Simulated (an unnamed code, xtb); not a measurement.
System: CHO (charge 0, doublet). 
Coordinates optimised at B3LYP-D3(BJ)/def2-TZVP (unnamed code):
SMILES: [CH-]=[O+]
```xyz
3

C     -0.0184    -0.0146    -0.5854
O      0.1390     0.0411     0.5745
H     -1.0012    -0.2411    -1.0837
```
Charge 0, spin multiplicity 2.

Harmonic wavenumbers from GFN2-xTB (xtb, at its own minimum), cm⁻¹: 1045, 1947, 2755.

Q: Give the harmonic wavenumbers at B3LYP-D3(BJ)/def2-TZVP (unnamed code, finite differences of forces, unscaled).

A: 1108, 1935, 2643 cm⁻¹. Zero-point energy 8.1 kcal/mol.

Q: From these and the geometry, give the ideal-gas thermochemistry at 298.15 K and 1 atm (rigid rotor, harmonic oscillator).

A: Point group Cs, rotational symmetry number 1. Rotational constants 718, 45.07, 42.41 GHz. S(trans) 36.03, S(rot) 16.11, S(vib) 0.06, S(elec, spin only) 1.38, S 53.6 cal/(mol K). H(298) - H(0) 2.39 kcal/mol; G - E(el) -5.5 kcal/mol.
